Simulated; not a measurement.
Molecule: CdBr, net charge 0, doublet state. SMILES: [Br][Cd]
Geometry from a B3LYP-D3(BJ)/def2-TZVP optimisation:
```xyz
2

Cd     0.0000     0.0000    -1.0750
Br     0.0000     0.0000     1.4743
```
Charge 0, spin multiplicity 2.

Wanted: vertical ionisation energy to the singlet, in eV. Set-up: def2 sets with scalar-relativistic core potentials past Kr; STO-3G and 3-21G all-electron and non-relativistic; spin-orbit terms left out; each state is the SCF solution reached for its charge and spin; open shells spin-unrestricted. First-principles rows: single points at B3LYP-D3(BJ) geometries.

```
species            coefficient  E at B3LYP/STO-3G, Eh  E at wB97M-V/def2-TZVPD, Eh
-----------------  -----------  ------------------------------  ------------------------------------
charge 1, singlet           +1                     -7959.32569                           -2741.42732
charge 0, doublet           -1                     -7959.51293                           -2741.74220
```

 1 Eh = 27.2114 eV.

Q: Compute it at each level from the table.

A: 
- B3LYP/STO-3G: the sum of coefficient times E is 0.18724 Eh, or 5.095 eV. Result: 5.10 eV.
- wB97M-V/def2-TZVPD: the sum of coefficient times E is 0.31488 Eh, or 8.568 eV. Result: 8.57 eV.
